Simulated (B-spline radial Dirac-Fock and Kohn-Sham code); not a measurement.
Method: multi-electron Dirac-Fock with separately optimised hole states, Breit and Lamb-shift corrections added in first order. Computed with a radial finite-basis atomic code. Correlation and solid-state effects are left out.

**Question.** An atom or ion in its tabulated ground configuration has these computed binding energies (the last is its least bound level). Which is it?

```
level  binding energy (eV)
   M1               2223.1
   M3               1814.9
   M5               1410.6
   N2                370.6
   O1                60.11
   O2                34.25
   P1                 5.03
```

**Answer.** Er: Z = 68 with 68 electrons, [Xe] 4f12 6s2.

**Question.** Identify the element and charge state from the binding energies below (tabulated ground configuration; the least bound level is included).

```
level  binding energy (eV)
   L2              29135.0
   M2               7513.7
   M4               5210.5
   N7                690.8
   P3                56.70
   O6                44.19
   O7                41.62
```

**Answer.** Lr³⁺: Z = 103 with 100 electrons, [Rn] 5f14.
